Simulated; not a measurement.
Results of a calculation; reference values are marked as such.
Species: Rn X. Configuration: [Xe] 4f14 5d9. Level of theory: scalar-relativistic Kohn-Sham, r2SCAN, spin-polarised, spherical densities, finite nucleus; open shells are filled with parallel spins first (spin-orbit coupling, left out, can overturn this in heavy ions); meta-GGA in the generalised Kohn-Sham scheme; Fermi nuclear charge, rms radius 5.6915 fm (a radial shooting solver on a logarithmic mesh with Libxc functionals).

Normalised radial functions P(r) = r R(r), r in bohr:

```
   r/bohr * 4f down, o 5s up, + 5p up (the largest magnitude, 1.63, reaches the edge; | marks zero, & curves that meet)
 0.001523                             & o
 0.001745                             &  o
 0.001999                             &  o
  0.00229                             &  o
 0.002624                             &  o
 0.003006                             &   o
 0.003444                             &   o
 0.003977                             *+  o
 0.004557                             *+  o
 0.005221                             *+  o
 0.005981                             *+  o
 0.006853                             *+  o
 0.007851                             * + o
 0.008995                             * + o
  0.01031                             * +o
  0.01181                             *  &
  0.01363                             * o+
  0.01562                             *o  +
   0.0179                             &   +
   0.0205                           o *    +
  0.02349                          o  *    +
  0.02691                         o   *     +
  0.03083                        o    *     +
  0.03533                       o     *     +
  0.04047                       o     |*   +
  0.04674                       o     |*  +
  0.05355                        o    |* +
  0.06135                          o  |+*
  0.07029                            +o  *
  0.08053                         +   |  o*
  0.09226                       +     |    *o
   0.1057                     +       |      *o
   0.1211                     +       |        &
   0.1387                      +      |       o   *
   0.1602                        +    |    o         *
   0.1836                            +o                  *
   0.2103                       o     |   +                 *
    0.241                  o          |        +              *
   0.2761                o            |          +              *
   0.3163                 o           |           +              *
   0.3624                     o       |        +                *
   0.4151                             o   +                    *
   0.4756                          +  |       o             *
   0.5493                  +          |               o *
   0.6293            +                |             *      o
    0.721        +                    |         *            o
    0.826        +                    |      *             o
   0.9464          +                  |    *            o
    1.084             +               |  *         o
    1.242                  +          |*      o
    1.423                      +      |*   o
     1.63                         +   * o
    1.883                           + *o
    2.157                            +&
    2.472                             &
    2.832                             &
    3.244                             &
```

4f down: eigenvalue -346.35 eV, 0 radial nodes, <r> = 0.406 bohr, 90 % of the charge inside 0.636 bohr. 5s up: eigenvalue -330.43 eV, 4 radial nodes at r = 0.0173, 0.0704, 0.182, 0.417 bohr, <r> = 0.766 bohr, 90 % of the charge inside 1.08 bohr. 5p up: eigenvalue -255.04 eV, 3 radial nodes at r = 0.0652, 0.187, 0.450 bohr, <r> = 0.859 bohr, 90 % of the charge inside 1.22 bohr.

The calculation behind this took 0.22 s of wall time on one thread (processor not recorded).
